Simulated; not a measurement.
A set of 12 reactions (substitution), with CCSD(T)/CBS values in kJ/mol:

| reaction | ΔE |
| --- | --- |
| `C[O][GeH]([CH3])[SH]` + `OC(O)[SeH]` → `C[Se]C(O)O` + `C[O][GeH2][SH]` | 29.4 |
| `[NH2][GeH2][CH]=S` + `[OH][AlH2]` → `[AlH2][O]C=S` + `[NH2][GeH3]` | 22.6 |
| `[CH3][Zn][CH2]C=O` + HCl → `O=CCCl` + `[CH3][ZnH]` | 82.4 |
| `C[S][Mg][NH2]` + `[NH2][Ga]([F])[F]` → `C[NH][Ga]([F])[F]` + `[NH2][Mg][SH]` | 8.5 |
| `C[SiH2][TeH]` + `OC(=S)S` → `CSC(O)=S` + `[SiH3][TeH]` | 53.7 |
| `C[SiH](F)CN` + `CO[Si](F)(S)Cl` → `CO[Si](F)(Cl)SC` + `NC[SiH2]F` | 64.6 |
| `COCS[SiH3]` + `[SH][K]` → `C[S][K]` + `OCS[SiH3]` | 8.6 |
| `F[CH2][SnH2][Br]` + `O[SiH2][SiH3]` → `FCO[SiH2][SiH3]` + `[Br][SnH3]` | 17.6 |
| `B[Te]C` + `CC(=N)N` → `CNC(C)=N` + `B[TeH]` | 32.7 |
| `CB[NH][AlH][CH3]` + `N[SiH2][SiH3]` → `CN[SiH2][SiH3]` + `CB[NH][AlH2]` | 88.3 |
| `C[O][Ga]([Br])[O][SiH3]` + `[NH2][Al]([F])[F]` → `C[NH][Al]([F])[F]` + `[OH][Ga]([Br])[O][SiH3]` | -15.5 |
| `C/C=[C](\N)[AlH2]` + `[OH][Ti]([SH])([Cl])[Cl]` → `C[S][Ti]([OH])([Cl])[Cl]` + `C=[C](N)[AlH2]` | 15.1 |

Gas-phase electronic energies from the program, PBE0-D4/def2-TZVP geometries. CCSD(T)/CBS adds triple-zeta CCSD(T) − MP2 to the extrapolated MP2 energy (def2 sets, frozen cores). This one scheme is used for every species. DFT in def2-TZVPP. Elements past krypton have def2 core potentials. For Br, Ga, Ge, K, Mg, Se, Sn, Te, Ti outer-core shells are correlated without core-valence functions, which leaves a few kJ/mol of doubt a bond. Scalar relativity is left out up to krypton. Each species was taken in one conformer, which may not be the lowest. Close contacts that the SMILES don't draw, and that count in the energies: H···Al 1.95 Å in `CB[NH][AlH2]`.

Q: Give the mean, mean absolute and largest difference (level minus CCSD(T)/CBS, kJ/mol) for: PBE-D4, PBE0-D4, ωB97X-V, ωB97M-V, PBE, r2SCAN, MP2/def2-TZVPP, SCS-MP2/def2-TZVPP, CCSD/def2-TZVPP, CCSD(T)/def2-TZVPP, HF/def2-QZVPP, SCS-MP2/def2-QZVPP, HF/CBS(def2), CCSD/CBS(def2). (An estimate is asked.)

A: the program gave:
```
             level  mean  mean absolute  largest
            PBE-D4  -3.9            4.3    -20.6
           PBE0-D4  -3.6            4.3    -19.2
           ωB97X-V  -4.4            5.9    -17.0
           ωB97M-V  -2.3            4.1    -12.9
               PBE  -3.9            4.4    -22.2
            r2SCAN  -2.3            4.4    -22.2
    MP2/def2-TZVPP   0.8            1.5      6.2
SCS-MP2/def2-TZVPP  -1.4            2.0     -6.0
   CCSD/def2-TZVPP  -1.0            3.7     -9.5
CCSD(T)/def2-TZVPP  -1.1            2.7     -8.3
     HF/def2-QZVPP  -5.4            9.8    -23.3
SCS-MP2/def2-QZVPP  -0.8            1.0     -3.1
      HF/CBS(def2)  -5.5            9.8    -23.5
    CCSD/CBS(def2)   0.1            1.2      2.5
```

The largest T1 diagnostic in the set is 0.026, for `[OH][Ti]([SH])([Cl])[Cl]` (customary mark 0.02).

CCSD(T)/CBS is a level of theory with its own doubt, and the functionals carry their triple-zeta basis error, so these figures describe this set and don't rank the functionals.

Wall times of runs on species here (2 to 14 atoms): PBE-D4/def2-TZVPP single point (48 runs), 0.25 to 6 s each on 2 to 4 threads, plus one NVIDIA H100 GPU for 6 of the runs; wB97X-V/def2-TZVPP single point (48 runs), 0.6 to 16 s each on 2 to 4 threads, plus one NVIDIA H100 GPU for 6 of the runs; wB97M-V/def2-TZVPP single point (48 runs), 0.8 to 23 s each on 2 to 4 threads, plus one NVIDIA H100 GPU for 6 of the runs; MP2/def2-QZVPP single point (40 runs), 3.1 to 44 s each on 2 to 4 threads, plus one NVIDIA H100 GPU for 7 of the runs; PBE0-D4/def2-TZVP relaxation (48 runs), 0.65 to 65 s each on 2 to 4 threads, plus one NVIDIA H100 GPU for 8 of the runs; PBE0-D4/def2-TZVP vibrational analysis (34 runs), 1.5 s to 3.8 min each on 2 to 4 threads, plus one NVIDIA H100 GPU for one of the runs. They ran on various AMD EPYC, Arm Neoverse and Intel Xeon processors (where recorded). Some hosts and some GPUs were shared with other jobs. The program was a development build.
